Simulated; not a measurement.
Reaction (redistribution): `C=C(C)[TeH]` + `N[SiH2][AlH][S][SiH3]` → `N[SiH2][AlH][TeH]` + `C=C(C)S[SiH3]`

Isolated molecules relaxed with PBE0-D4/def2-TZVP; ΔE leaves out vibrations. CBS: MP2 limit from def2 TZ/QZ plus the TZ coupled-cluster correction, frozen cores. Functionals use def2-TZVPP. B3LYP here is the variant with VWN-RPA as its local correlation; programs differ in this. def2 core potentials past Kr. For Te outer-core shells are correlated without core-valence functions, which leaves a few kJ/mol of doubt a bond. One conformer a species, not always the lowest. Close contacts that the SMILES don't draw, and that count in the energies: H···Al 2.00 Å in `N[SiH2][AlH][S][SiH3]`.

`C=C(C)[TeH]`:

```xyz
10

C    -0.177   -1.379   -0.736
C     0.114   -0.160   -0.300
C    -0.150    0.319    1.087
Te    1.121    1.169   -1.597
H     0.001   -1.698   -1.756
H    -0.615   -2.110   -0.060
H    -0.646   -0.459    1.673
H     0.779    0.602    1.589
H    -0.791    1.205    1.080
H     0.365    2.511   -0.980
```

`N[SiH2][AlH][S][SiH3]`:

```xyz
13

N     1.823   -0.749   -0.069
Si    1.175    0.061   -1.456
Al   -1.210    0.205   -0.940
S    -1.800   -1.413    0.535
Si   -1.363    0.237    1.744
H     2.817   -0.886    0.026
H     1.314   -1.542    0.291
H     1.446   -0.605   -2.773
H     1.840    1.393   -1.552
H    -2.384    1.042   -1.595
H    -0.193    0.107    2.640
H    -0.947    1.309    0.704
H    -2.519    0.840    2.445
```

`N[SiH2][AlH][TeH]`:

```xyz
10

N     1.900   -0.582   -1.212
Si    1.027    0.555   -0.233
Al   -1.334    0.017    0.248
Te   -2.150    0.337    2.626
H     1.630   -0.697   -2.177
H     2.137   -1.477   -0.812
H     1.089    1.872   -0.933
H     1.775    0.685    1.050
H    -2.390   -0.550   -0.797
H    -3.684   -0.160    2.240
```

`C=C(C)S[SiH3]`:

Cartesian coordinates in Å:
```
C 0.242 0.305 -1.697
C -0.520 0.138 -0.623
C -1.427 -1.026 -0.404
S -0.542 1.375 0.675
Si 1.229 0.719 1.660
H 0.245 -0.438 -2.489
H 0.875 1.174 -1.818
H -1.378 -1.724 -1.242
H -1.161 -1.556 0.514
H -2.461 -0.689 -0.286
H 2.436 0.972 0.832
H 1.317 1.487 2.927
H 1.145 -0.737 1.950
```

Question: Is it downhill or uphill in electronic energy at CCSD(T)/CBS, and by how much? (Estimate.)

Answer: The calculation gave: Uphill: ΔE = +14.9 kJ/mol.

Question: What do these levels give: PBE0-D4, B3LYP-D4, ωB97X-V, B2PLYP, PBE, r2SCAN, B3LYP, HF/def2-TZVPP, SCS-MP2/def2-TZVPP, SCS-MP2/def2-QZVPP, MP2/CBS(def2), CCSD/CBS(def2)? (An estimate is asked.)

Answer: The calculation gave: PBE0-D4 13.5, B3LYP-D4 9.1, ωB97X-V 12.9, B2PLYP 6.9, PBE 9.3, r2SCAN 14.9, B3LYP 0.3, HF/def2-TZVPP -14.1, SCS-MP2/def2-TZVPP 13.4, SCS-MP2/def2-QZVPP 13.3, MP2/CBS(def2) 18.0, CCSD/CBS(def2) 11.4 kJ/mol.

Largest T1 diagnostic among the species: 0.012.

The D4 term adds +8.8 kJ/mol with B3LYP and +4.6 kJ/mol with PBE0; it sums over pairs of atoms, weighted by their polarisabilities, and B3LYP, whose exchange is more repulsive, gets the larger term. In def2-TZVPP, CCSD(T) changes the Hartree–Fock value by +29.1 kJ/mol (the triples alone add +3.5 kJ/mol) and MP2 changes it by +32.2 kJ/mol.

Wall-clock times of runs on species here (10 to 13 atoms): PBE0-D4/def2-TZVPP single point (4 runs), 1.9 to 4.5 s each; B3LYP-D4/def2-TZVPP single point (4 runs), 3.1 to 7.5 s each; wB97X-V/def2-TZVPP single point (4 runs), 5.5 to 11 s each; MP2/def2-QZVPP single point (4 runs), 16 to 46 s each; PBE0-D4/def2-TZVP relaxation (4 runs), 15 s to 1.8 min each; CCSD(T)/def2-TZVPP single point (4 runs), 1.9 to 4.2 min each. They ran on 4 threads of various Arm Neoverse and Intel Xeon processors. The hosts were shared, so the times are rough. The program was a development build.
